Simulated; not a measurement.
Species: W II. Configuration: [Xe] 4f14 5d4 6s1.

All-electron calculation, scalar-relativistic Kohn-Sham, LDA (Slater exchange, Perdew-Wang correlation), spin-polarised, spherical densities, point nucleus; open shells are filled with parallel spins first (spin-orbit coupling, left out, can overturn this in heavy ions). Program: a radial shooting solver on a logarithmic mesh with Libxc functionals.

Energy parts (eV):
part                       energy
total                  -438997.99
kinetic                 483684.23
electron-nucleus      -1085220.68
Hartree                 171061.66
exchange-correlation     -8523.21

Orbitals (lengths in bohr, moments of r in powers of bohr; r(max) is where P^2 peaks):
orbital  occ.  eigenvalue (eV)   <1/r>   r(max)      <r^2>
1s up       1        -69446.96   87.05  0.01146  0.0004634
1s down     1        -69446.94   87.05  0.01146  0.0004634
2s up       1        -11993.60   20.35  0.06571   0.007126
2s down     1        -11993.43   20.35  0.06571   0.007126
2p up       3        -10493.49   18.44  0.05390   0.005895
2p down     3        -10493.35   18.44  0.05389   0.005895
3s up       1        -2767.261   7.533   0.1854    0.04629
3s down     1        -2767.186   7.533   0.1854    0.04629
3p up       3        -2323.120   6.957   0.1835    0.04704
3p down     3        -2323.040   6.957   0.1835    0.04704
3d up       5        -1811.507   6.575   0.1493    0.03900
3d down     5        -1811.386   6.575   0.1493    0.03900
4s up       1        -576.0015   3.205   0.4207     0.2284
4s down     1        -575.8335   3.205   0.4207     0.2284
4p up       3        -430.2590   2.911   0.4413     0.2603
4p down     3        -430.0873   2.911   0.4413     0.2602
4d up       5        -245.5709   2.590   0.4522     0.3036
4d down     5        -245.3584   2.590   0.4522     0.3032
4f up       7         -40.8799   2.081   0.4280     0.4688
4f down     7         -40.4610   2.089   0.4277     0.4598
5s up       1         -87.2697   1.251   0.9630      1.286
5s down     1         -85.7222   1.260   0.9597      1.270
5p up       3         -51.5829   1.048    1.094      1.784
5p down     3         -49.5540   1.060    1.087      1.750
5d up       4         -12.8841  0.6668    1.499      4.531
5d down     0         -10.1555  0.6670    1.475      4.733
6s up       1         -13.2289  0.4372    2.536      9.398
6s down     0         -10.7725  0.4152    2.594      10.50

The highest occupied level is 5d up at -12.884 eV. Summed over all electrons, <r^2> = 53.05 bohr^2, which gives a Langevin (diamagnetic) susceptibility term of -42 x 10^-6 cm^3/mol.

Time and hardware: the calculation behind this took 0.48 s of wall time on one thread (processor not recorded).
